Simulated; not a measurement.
The berkelium ion Bk7+, 90 electrons, occupied as [Rn] 5f4 (the NIST ground configuration). All-electron calculation, scalar-relativistic Kohn-Sham, PBE, spin-polarised, spherical densities, finite nucleus; open shells are filled with parallel spins first (spin-orbit coupling, left out, can overturn this in heavy ions); Fermi nuclear charge, rms radius 5.82 fm (estimated from 0.836 A^(1/3) + 0.57 fm). Program: a radial shooting solver on a logarithmic mesh with Libxc functionals.

Radial electron density D(r) = 4 pi r^2 rho(r):

| r (bohr) | D(r) (e/bohr) | spin D(r) |
|---|---|---|
| 0.0005977 | 15.19 | -0.0000186 |
| 0.0008036 | 22.28 | -0.0000271 |
| 0.00108 | 32.17 | -0.0000386 |
| 0.001453 | 45.50 | -0.0000537 |
| 0.001953 | 62.67 | -0.0000725 |
| 0.002626 | 83.35 | -0.0000939 |
| 0.00353 | 105.9 | -0.000116 |
| 0.004746 | 126.6 | -0.000137 |
| 0.006381 | 140.1 | -0.000158 |
| 0.008579 | 141.8 | -0.000201 |
| 0.01153 | 132.7 | -0.000317 |
| 0.01551 | 124.4 | -0.000603 |
| 0.02085 | 135.2 | -0.00116 |
| 0.02781 | 167.4 | -0.00197 |
| 0.03739 | 193.3 | -0.00256 |
| 0.05027 | 178.4 | 0.000780 |
| 0.06758 | 153.7 | 0.0284 |
| 0.09086 | 174.7 | 0.153 |
| 0.1222 | 183.2 | 0.506 |
| 0.1642 | 131.2 | 1.08 |
| 0.2208 | 125.9 | 1.35 |
| 0.2969 | 133.6 | 0.653 |
| 0.3992 | 76.13 | -0.0175 |
| 0.5366 | 48.09 | 1.51 |
| 0.7215 | 39.83 | 4.29 |
| 0.9623 | 22.96 | 4.65 |
| 1.294 | 13.40 | 2.52 |
| 1.739 | 5.623 | 0.633 |
| 2.339 | 0.9482 | 0.0560 |
| 3.144 | 0.04681 | 0.000949 |
| 4.227 | 0.0004460 | -0.00000565 |

D(r) has 4 maxima, at r = 0.00767, 0.0392, 0.110, 0.268 bohr, and minima at 0.0159, 0.0692, 0.193 bohr, inside which lie 1.83, 10.78, 30.18 electrons.

Time and hardware: the calculation behind this took 0.32 s of wall time on one thread (processor not recorded).
